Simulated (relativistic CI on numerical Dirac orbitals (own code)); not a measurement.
## Level scheme of Lr79+

Calculated at this level of theory: Dirac-Coulomb-Breit CI, KLI orbitals optimised for each configuration, QED by a radiative potential, unscaled Slater integrals (own radial code, finite nucleus).

CI space (outside the closed core [Ne]): 3s2.3p6.3d6, 3s2.3p5.3d7, 3s2.3p4.3d8, 3s.3p6.3d7, 3p6.3d8, 3s.3p5.3d8, 3s2.3p6.3d5.4s, 3s2.3p6.3d5.4p, 3s2.3p4.3d7.4s, 3s2.3p6.3d5.4d, 3s2.3p5.3d6.4s, 3s2.3p6.3d5.4f, 3s2.3p4.3d7.4p, 3s2.3p4.3d7.4d, 3s2.3p5.3d6.4p, 3s2.3p6.3d4.4s2, 3s.3p5.3d7.4s, 3s2.3p6.3d4.4s.4p, 3s2.3p6.3d5.5s, 3s.3p6.3d6.4s, 3s2.3p5.3d5.4s2, 3s2.3p6.3d5.5p, 3p6.3d7.4s, 3s.3p6.3d6.4p, 3s2.3p6.3d5.5f, 3p6.3d7.4p, 3s.3p6.3d5.4s2, 3p6.3d7.4d. Levels of other configurations are missing.

The lowest level is 3s2.3p6.3d6 3F_4, with 43 % of that term; Hund's rules for 3s2.3p6.3d6 give 5D with J = 4, of which the calculation keeps J, while another term leads.

| No. | Configuration | Term | J | E (eV) | % | Next component (%) | jj configuration (%) |
| --- | --- | --- | --- | --- | --- | --- | --- |
| 1 | 3s2.3p6.3d6 | 3F | 4 | 0.000 | 43 | 22 5D | 3d5/2^2 (100) |
| 2 | 3s2.3p6.3d6 | 3P | 2 | 13.882 | 35 | 23 3D | 3d5/2^2 (100) |
| 3 | 3s2.3p6.3d6 | 3P | 0 | 46.683 | 59 | 32 1S | 3d5/2^2 (99) |
| 4 | 3s2.3p6.3d6 | 5D | 4 | 323.748 | 47 | 23 3H | 3d3/2^3 3d5/2^3 (100) |
| 5 | 3s2.3p6.3d6 | 5D | 3 | 324.538 | 51 | 31 3F | 3d3/2^3 3d5/2^3 (100) |
| 6 | 3s2.3p6.3d6 | 3H | 6 | 332.970 | 62 | 38 1I | 3d3/2^3 3d5/2^3 (100) |
| 7 | 3s2.3p6.3d6 | 5D | 1 | 333.003 | 38 | 32 3P | 3d3/2^3 3d5/2^3 (100) |
| 8 | 3s2.3p6.3d6 | 3G | 5 | 334.340 | 63 | 37 3H | 3d3/2^3 3d5/2^3 (100) |
| 9 | 3s2.3p6.3d6 | 3F | 2 | 347.742 | 46 | 28 3P | 3d3/2^3 3d5/2^3 (100) |
| 10 | 3s2.3p6.3d6 | 3D | 3 | 349.779 | 35 | 23 1F | 3d3/2^3 3d5/2^3 (100) |
| 11 | 3s2.3p6.3d6 | 3P | 0 | 362.732 | 51 | 43 1S | 3d3/2^3 3d5/2^3 (99) |
| 12 | 3s2.3p6.3d6 | 1G | 4 | 372.026 | 51 | 25 3F | 3d3/2^3 3d5/2^3 (100) |
| 13 | 3s2.3p6.3d6 | 3F | 3 | 375.368 | 59 | 35 1F | 3d3/2^3 3d5/2^3 (100) |
| 14 | 3s2.3p6.3d6 | 3P | 1 | 375.823 | 76 | 19 3D | 3d3/2^3 3d5/2^3 (100) |
| 15 | 3s2.3p6.3d6 | 1D | 2 | 376.472 | 32 | 25 3P | 3d3/2^3 3d5/2^3 (99) |
| 16 | 3s2.3p6.3d6 | 5D | 2 | 655.977 | 66 | 19 3P | 3d3/2^2 3d5/2^4 (100) |
| 17 | 3s2.3p6.3d6 | 5D | 0 | 659.826 | 68 | 29 1S | 3d3/2^2 3d5/2^4 (100) |
| 18 | 3s2.3p6.3d6 | 3H | 4 | 662.070 | 42 | 32 3F | 3d3/2^2 3d5/2^4 (100) |
| 19 | 3s2.3p6.3d6 | 5D | 3 | 667.385 | 39 | 18 3G | 3d3/2^2 3d5/2^4 (99) |
| 20 | 3s2.3p6.3d6 | 3H | 5 | 667.776 | 63 | 37 3G | 3d3/2^2 3d5/2^4 (100) |
| 21 | 3s2.3p6.3d6 | 1I | 6 | 670.655 | 62 | 38 3H | 3d3/2^2 3d5/2^4 (100) |
| 22 | 3s2.3p6.3d6 | 3F | 3 | 680.796 | 42 | 34 3G | 3d3/2^2 3d5/2^4 (100) |
| 23 | 3s2.3p6.3d6 | 3D | 1 | 682.873 | 51 | 37 3P | 3d3/2^2 3d5/2^4 (100) |
| 24 | 3s2.3p6.3d6 | 1G | 4 | 683.805 | 47 | 41 3G | 3d3/2^2 3d5/2^4 (100) |
| 25 | 3s2.3p6.3d6 | 3F | 2 | 687.884 | 35 | 30 3P | 3d3/2^2 3d5/2^4 (100) |
| 26 | 3s2.3p6.3d6 | 3F | 2 | 707.493 | 62 | 23 3P | 3d3/2^2 3d5/2^4 (100) |
| 27 | 3s2.3p6.3d6 | 3F | 4 | 714.908 | 63 | 33 1G | 3d3/2^2 3d5/2^4 (100) |
| 28 | 3s2.3p6.3d6 | 1D | 2 | 740.903 | 69 | 14 3P | 3d3/2^2 3d5/2^4 (99) |
| 29 | 3s2.3p6.3d6 | 1S | 0 | 770.824 | 75 | 24 3P | 3d3/2^2 3d5/2^4 (99) |
| 30 | 3s2.3p5.3d7 | 5G° | 6 | 830.060 | 54 | 39 3H° | 3p3/2^3 3d5/2^3 (99) |

Energies count from the lowest computed level; ° marks odd parity. Filled j subshells are mostly left out of the jj labels.

The mean weight of the leading LS term, summed over parents, in these 30 levels is 53 %, and that of the leading jj configuration (from the same eigenvectors) 100 %, so jj coupling describes them better and the LS labels are nominal.

At this charge energies of transitions that change n are usually good to better than 1 %, and those within a shell (Δn = 0) to a few per cent.

LS names give the leading component of a level, which can be under half, so a name can repeat, a term be missing and a line seem to break the LS rules.

The run behind this took 11 s (wall time) on one thread (processor not recorded).
